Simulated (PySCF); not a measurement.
## Calculated NMR parameters of ClB(Cl)[C@@H]1BCCCC1

```yaml
Formula: C5H10B2Cl2
SMILES: ClB(Cl)[C@@H]1BCCCC1
Point_group_of_the_computed_structure: C1
Carbon_signals: 5
Proton_signals: 10
```

Structure with atom numbers: `[Cl:1][B:2]([Cl:3])[C@@H:4]1[BH:5][CH2:6][CH2:7][CH2:8][CH2:9]1`; H(Xn) means a hydrogen on atom n. Ha(C6), Ha(C7), Ha(C8), Ha(C9) are cis to B2 on the ring; Hb(C6), Hb(C7), Hb(C8), Hb(C9) are trans to B2 on the ring.

No solvent model, non-relativistic Hamiltonian, a single conformation, averaged over atoms made equivalent by symmetry, fast rotation or ring inversion. Shielding tensors at B97-2/pcSseg-1 (GIAO); PBE0-D3(BJ)/def2-SVP structure; PySCF 2.14.0 with density-fitted response routines.

Scale: $^{1}$H and $^{13}$C vs TMS; $^{11}$B against BF3·OEt2 (reference shieldings calculated alike).

```tsv
carbon	δC, type	δH (multiplicity)	HMBC from (2–3 bonds)	span of the C tensor (ppm)
C4	55.2, CH	3.02 (m)	H(B5), Ha(C9), Hb(C6), Ha(C8), Hb(C8), Hb(C9), Ha(C6)	105
C6	30.8, CH2	Hb(C6) 2.19 (m); Ha(C6) 0.70 (m)	H(B5), H(C4), Ha(C8), Ha(C7), Hb(C8), Hb(C7)	54
C7	25.0, CH2	Ha(C7) 1.77 (m); Hb(C7) 1.33 (m)	H(B5), Ha(C9), Hb(C6), Ha(C8), Hb(C8), Hb(C9), Ha(C6)	19
C8	28.0, CH2	Hb(C8) 1.67 (m); Ha(C8) 1.84 (m)	H(C4), Ha(C9), Hb(C6), Ha(C7), Hb(C9), Hb(C7), Ha(C6)	8
C9	28.0, CH2	Hb(C9) 1.45 (m); Ha(C9) 2.19 (m)	H(B5), H(C4), Ha(C8), Ha(C7), Hb(C8), Hb(C7)	17
```

Other nuclei:
```json
{"atoms": "H(B5)", "nucleus": "$^{1}$H", "environment": "hydrogen on a boron bonded to 2 C, in a 6-membered ring", "δ (ppm)": "7.34", "σ (ppm)": "24.04"}
{"atoms": "B5", "nucleus": "$^{11}$B", "environment": "boron bonded to 2 C, H, in a 6-membered ring", "δ (ppm)": "81.9", "σ (ppm)": "20.0"}
{"atoms": "B2", "nucleus": "$^{11}$B", "environment": "boron bonded to C, 2 Cl", "δ (ppm)": "59.8", "σ (ppm)": "42.0"}
```

- δC 55.2: sp3 CH bonded to 2 B.
- δC 28.0, 28.0, 25.0: sp3 CH2 in a ring; a saturated carbon with 2 carbon neighbours and no heteroatom attached.
- δH 7.34: hydrogen on a boron bonded to 2 C, in a 6-membered ring.
- δH 3.02: hydrogen on an sp3 CH bonded to 2 B.
- δH 2.19, 1.84, 1.77, 1.67, 1.45, 1.33: hydrogen on an sp3 CH2 in a ring.

Hydrogens on boron are broadened and split by $^{11}$B (spin 3/2, 80 %) and 10B (spin 3). A carbon bonded to boron is broadened by the quadrupolar boron nucleus and is often missing from a measured spectrum. Shifts are as computed. Against solution values, carbons near 30 ppm lie about +1 ppm off and those near 130 ppm about +2 ppm. Of 1211 compounds with measured shifts, 218 miss one by over three times the rms of a fit or turn the order of signals round; such compounds aren't used in these exercises. No couplings were computed; multiplicities are counted from neighbouring protons, with m where these are inequivalent, close in shift, in a saturated or five-membered ring or joined by F or P, and br s for small geminal =CH2 splittings.

Cost: the B97-2/pcSseg-1 NMR shielding run behind this (19 atoms in its input) took 70 s of wall time on one thread of Arm Neoverse N1, with a peak memory of 1.1 GiB. The host was shared, so the time is rough.
